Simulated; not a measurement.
All-electron atom: neutral livermorium in [Rn] 5f14 6d10 7s2 7p4 (a chosen configuration; the ground configuration is not known).

All-electron calculation, scalar-relativistic Kohn-Sham, BLYP, spin-polarised, spherical densities, point nucleus; open shells are filled with parallel spins first (spin-orbit coupling, left out, can overturn this in heavy ions). Program: a radial shooting solver on a logarithmic mesh with Libxc functionals.

Energy parts (hartree):
part                        energy
total                  -51909.0506
kinetic                 73402.1220
electron-nucleus      -142696.7779
Hartree                 18122.4984
exchange-correlation     -736.8931

Orbitals (lengths in bohr, moments of r in powers of bohr; r(max) is where P^2 peaks):
[
 {"orbital": "1s up", "occ.": "1", "eigenvalue (hartree)": "-7888.650", "<r^4>": "4.719e-08", "r(max)": "0.004630"},
 {"orbital": "1s down", "occ.": "1", "eigenvalue (hartree)": "-7888.650", "<r^4>": "4.719e-08", "r(max)": "0.004630"},
 {"orbital": "2s up", "occ.": "1", "eigenvalue (hartree)": "-1638.032", "<r^4>": "5.590e-06", "r(max)": "0.03145"},
 {"orbital": "2s down", "occ.": "1", "eigenvalue (hartree)": "-1638.032", "<r^4>": "5.590e-06", "r(max)": "0.03145"},
 {"orbital": "2p up", "occ.": "3", "eigenvalue (hartree)": "-1179.811", "<r^4>": "7.704e-06", "r(max)": "0.03033"},
 {"orbital": "2p down", "occ.": "3", "eigenvalue (hartree)": "-1179.810", "<r^4>": "7.704e-06", "r(max)": "0.03033"},
 {"orbital": "3s up", "occ.": "1", "eigenvalue (hartree)": "-442.6544", "<r^4>": "0.0002029", "r(max)": "0.09218"},
 {"orbital": "3s down", "occ.": "1", "eigenvalue (hartree)": "-442.6540", "<r^4>": "0.0002029", "r(max)": "0.09218"},
 {"orbital": "3p up", "occ.": "3", "eigenvalue (hartree)": "-321.4343", "<r^4>": "0.0003328", "r(max)": "0.1030"},
 {"orbital": "3p down", "occ.": "3", "eigenvalue (hartree)": "-321.4339", "<r^4>": "0.0003328", "r(max)": "0.1030"},
 {"orbital": "3d up", "occ.": "5", "eigenvalue (hartree)": "-256.5904", "<r^4>": "0.0002728", "r(max)": "0.08574"},
 {"orbital": "3d down", "occ.": "5", "eigenvalue (hartree)": "-256.5900", "<r^4>": "0.0002728", "r(max)": "0.08574"},
 {"orbital": "4s up", "occ.": "1", "eigenvalue (hartree)": "-129.0396", "<r^4>": "0.003782", "r(max)": "0.2051"},
 {"orbital": "4s down", "occ.": "1", "eigenvalue (hartree)": "-129.0390", "<r^4>": "0.003782", "r(max)": "0.2051"},
 {"orbital": "4p up", "occ.": "3", "eigenvalue (hartree)": "-90.05214", "<r^4>": "0.006672", "r(max)": "0.2348"},
 {"orbital": "4p down", "occ.": "3", "eigenvalue (hartree)": "-90.05160", "<r^4>": "0.006672", "r(max)": "0.2348"},
 {"orbital": "4d up", "occ.": "5", "eigenvalue (hartree)": "-65.43109", "<r^4>": "0.008150", "r(max)": "0.2379"},
 {"orbital": "4d down", "occ.": "5", "eigenvalue (hartree)": "-65.43052", "<r^4>": "0.008150", "r(max)": "0.2379"},
 {"orbital": "4f up", "occ.": "7", "eigenvalue (hartree)": "-43.27357", "<r^4>": "0.007234", "r(max)": "0.1998"},
 {"orbital": "4f down", "occ.": "7", "eigenvalue (hartree)": "-43.27303", "<r^4>": "0.007234", "r(max)": "0.1998"},
 {"orbital": "5s up", "occ.": "1", "eigenvalue (hartree)": "-34.98286", "<r^4>": "0.05316", "r(max)": "0.4072"},
 {"orbital": "5s down", "occ.": "1", "eigenvalue (hartree)": "-34.98184", "<r^4>": "0.05316", "r(max)": "0.4072"},
 {"orbital": "5p up", "occ.": "3", "eigenvalue (hartree)": "-21.92787", "<r^4>": "0.1039", "r(max)": "0.4751"},
 {"orbital": "5p down", "occ.": "3", "eigenvalue (hartree)": "-21.92695", "<r^4>": "0.1039", "r(max)": "0.4751"},
 {"orbital": "5d up", "occ.": "5", "eigenvalue (hartree)": "-12.82949", "<r^4>": "0.1737", "r(max)": "0.5213"},
 {"orbital": "5d down", "occ.": "5", "eigenvalue (hartree)": "-12.82835", "<r^4>": "0.1737", "r(max)": "0.5213"},
 {"orbital": "6s up", "occ.": "1", "eigenvalue (hartree)": "-7.13677", "<r^4>": "0.8330", "r(max)": "0.7940"},
 {"orbital": "6s down", "occ.": "1", "eigenvalue (hartree)": "-7.13418", "<r^4>": "0.8330", "r(max)": "0.7940"},
 {"orbital": "5f up", "occ.": "7", "eigenvalue (hartree)": "-4.59944", "<r^4>": "0.3612", "r(max)": "0.5661"},
 {"orbital": "5f down", "occ.": "7", "eigenvalue (hartree)": "-4.59788", "<r^4>": "0.3610", "r(max)": "0.5661"},
 {"orbital": "6p up", "occ.": "3", "eigenvalue (hartree)": "-3.45176", "<r^4>": "2.164", "r(max)": "0.9738"},
 {"orbital": "6p down", "occ.": "3", "eigenvalue (hartree)": "-3.44940", "<r^4>": "2.157", "r(max)": "0.9739"},
 {"orbital": "6d up", "occ.": "5", "eigenvalue (hartree)": "-0.95849", "<r^4>": "8.182", "r(max)": "1.216"},
 {"orbital": "6d down", "occ.": "5", "eigenvalue (hartree)": "-0.95092", "<r^4>": "7.947", "r(max)": "1.215"},
 {"orbital": "7s up", "occ.": "1", "eigenvalue (hartree)": "-0.81114", "<r^4>": "26.64", "r(max)": "1.726"},
 {"orbital": "7s down", "occ.": "1", "eigenvalue (hartree)": "-0.78928", "<r^4>": "25.99", "r(max)": "1.717"},
 {"orbital": "7p up", "occ.": "3", "eigenvalue (hartree)": "-0.19824", "<r^4>": "185.0", "r(max)": "2.506"},
 {"orbital": "7p down", "occ.": "1", "eigenvalue (hartree)": "-0.16786", "<r^4>": "214.0", "r(max)": "2.502"}
]

The highest occupied level is 7p down at -4.568 eV. Summed over all electrons, <r^2> = 97.31 bohr^2, which gives a Langevin (diamagnetic) susceptibility term of -77.1 x 10^-6 cm^3/mol. Spin moment in Bohr magnetons: 2.

Run time: the calculation behind this took 0.36 s of wall time on one thread (processor not recorded).
